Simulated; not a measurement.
The numbers below are computed, except where a source is named.
Species: the barium ion Ba4+. Configuration: [Kr] 4d10 5s2 5p4.

Level of theory: non-relativistic Kohn-Sham, AM05, spin-polarised, spherical densities, point nucleus; open shells are filled with parallel spins first (spin-orbit coupling, left out, can overturn this in heavy ions); relativity is left out, which matters for an element this heavy (a radial shooting solver on a logarithmic mesh with Libxc functionals).

Energy parts (hartree):
part                       energy
total                  -7876.6872
kinetic                 7873.1624
electron-nucleus      -18586.4402
Hartree                 3021.1946
exchange-correlation    -184.6040

Orbitals (lengths in bohr, moments of r in powers of bohr; r(90%) holds 90 % of the orbital's charge):
orbital  occ.  eigenvalue (hartree)  r(90%)
1s up       1             -1307.309  0.0483
1s down     1             -1307.304  0.0483
2s up       1             -202.3209   0.179
2s down     1             -202.3181   0.179
2p up       3             -191.0416   0.160
2p down     3             -191.0374   0.160
3s up       1             -43.81854   0.449
3s down     1             -43.81422   0.449
3p up       3             -38.98836   0.443
3p down     3             -38.98358   0.443
3d up       5             -29.98142   0.418
3d down     5             -29.97693   0.418
4s up       1              -9.70075    1.01
4s down     1              -9.69243    1.01
4p up       3              -7.93682    1.06
4p down     3              -7.92776    1.06
4d up       5              -4.86497    1.19
4d down     5              -4.85261    1.19
5s up       1              -2.49775    2.32
5s down     1              -2.42850    2.32
5p up       3              -2.00051    2.56
5p down     1              -1.93115    2.58
4f up       0              -1.42356    1.93
4f down     0              -1.39115    1.89
6s up       0              -0.98390    4.68
6s down     0              -0.96580    4.75

The highest occupied level is 5p down at -52.549 eV. Virial ratio -V/T = 2.00045.

The run behind this took 0.22 s on one thread (processor not recorded).
